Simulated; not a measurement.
Question: Charge is removed step by step from the 5s down level of the iodine ion I2+, starting from [Kr] 4d10 5s(up 1, down 1) 5p3. Code: a radial shooting solver on a logarithmic mesh with Libxc functionals. Model: scalar-relativistic Kohn-Sham, PBEsol, spin-polarised, spherical densities, point nucleus; open shells are filled with parallel spins first (spin-orbit coupling, left out, can overturn this in heavy ions). At the starting occupation the eigenvalue is -34.519 eV. Estimate the energy to remove one whole electron from this level, the eigenvalue at the end, and how far E(n) bends from a straight line.

Answer: Delta-SCF 39.585 eV; final eigenvalue -44.717 eV; the deviation from the straight line is -1.280 eV at 0.5 electron removed, the largest on the grid computed. Slater's transition state (half an electron removed) gives 39.565 eV. Integrating minus the eigenvalue over the occupation (Janak's theorem) gives 39.592 eV. In this scalar-relativistic scheme the density is built from large components alone, so the theorem holds only approximately. The mean slope of the eigenvalue, de/dn, is 10.2 eV per electron.

Cost: 9 timed runs behind this took 0.32 to 0.33 s of wall time each (median 0.32 s), on one thread (processor not recorded).
